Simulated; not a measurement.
All-electron atom: W11+ in [Kr] 4d10 4f14 5s1 5p2 (not the ground configuration). Method: non-relativistic Kohn-Sham, PBE, spin-polarised, spherical densities, point nucleus; open shells are filled with parallel spins first (spin-orbit coupling, left out, can overturn this in heavy ions); relativity is left out, which matters for an element this heavy; computed with a radial shooting solver on a logarithmic mesh with Libxc functionals.

Normalised radial functions P(r) = r R(r), r in bohr:

```
   r/bohr * 4p down, o 4d down, + 4f down (the largest magnitude, 1.66, reaches the edge; | marks zero, & curves that meet)
0.0006788                             &
 0.001021                             &
 0.001535                             &
 0.002309                             &
 0.003472                             &
 0.005221                             &*
 0.007788                             & *
  0.01171                             &  *
  0.01761                             +o   *
  0.02649                             +o      *
  0.03983                             +   o      *
   0.0599                             |+      &
  0.09007                           * | +          o
   0.1355               *             |     +       o
   0.2037                  *          |   o        +
   0.3063             o               |            *      +
    0.457    o                        |                     +    *
   0.6872            o                |                &
    1.033                        o    |   *   +
    1.554                            o* +
    2.337                             &
    3.514                             &
```

4p down: eigenvalue -580.92 eV, 2 radial nodes at r = 0.0849, 0.249 bohr, <r> = 0.496 bohr, 90 % of the charge inside 0.719 bohr. 4d down: eigenvalue -427.31 eV, 1 radial node at r = 0.221 bohr, <r> = 0.511 bohr, 90 % of the charge inside 0.762 bohr. 4f down: eigenvalue -225.67 eV, 0 radial nodes, <r> = 0.560 bohr, 90 % of the charge inside 0.903 bohr.

Time and hardware: the calculation behind this needed 0.19 s (wall time) on one thread (processor not recorded).
